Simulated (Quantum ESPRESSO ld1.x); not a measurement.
The numbers below are computed, except where a source is named.
Species: Cf14+. Configuration: [Hg] 5f3 6p1.

Code: ld1.x of Quantum ESPRESSO 7.5. Model: non-relativistic Kohn-Sham, PBEsol, spin-unpolarised, spherical densities, point nucleus; relativity is left out, which matters for an element this heavy.

Energy parts (Ry):
part                       energy
total                  -59519.769
kinetic                 59508.597
electron-nucleus      -139605.566
Hartree                 21510.844
exchange-correlation     -933.644

Orbitals (lengths in bohr, moments of r in powers of bohr; r(max) is where P^2 peaks):
| orbital | occ. | eigenvalue (Ry) | r(max) |
|---|---|---|---|
| 1s | 2 | -8436.44 | 0.010 |
| 2s | 2 | -1498.20 | 0.055 |
| 2p | 6 | -1453.36 | 0.043 |
| 3s | 2 | -399.819 | 0.149 |
| 3p | 6 | -377.567 | 0.140 |
| 3d | 10 | -335.950 | 0.108 |
| 4s | 2 | -118.176 | 0.321 |
| 4p | 6 | -107.667 | 0.318 |
| 4d | 10 | -88.0007 | 0.303 |
| 4f | 14 | -60.5883 | 0.254 |
| 5s | 2 | -40.0896 | 0.649 |
| 5p | 6 | -35.7652 | 0.659 |
| 5d | 10 | -28.0281 | 0.697 |
| 5f | 3 | -18.4802 | 0.773 |
| 6s | 2 | -18.0565 | 1.25 |
| 6p | 1 | -16.3793 | 1.30 |
| 6d | 0 | -13.4754 | 1.44 |
| 7s | 0 | -10.4035 | 2.15 |
| 7p | 0 | -9.61299 | 2.28 |

The highest occupied level is 6p at -222.85 eV. The density falls to 0.001 e/bohr^3 at r = 2.43 bohr. Summed over all electrons, <r^2> = 22.73 bohr^2, which gives a Langevin (diamagnetic) susceptibility term of -18 x 10^-6 cm^3/mol. Virial ratio -V/T = 2.00019.

The calculation behind this took 1.2 s of wall time on one thread (processor not recorded).
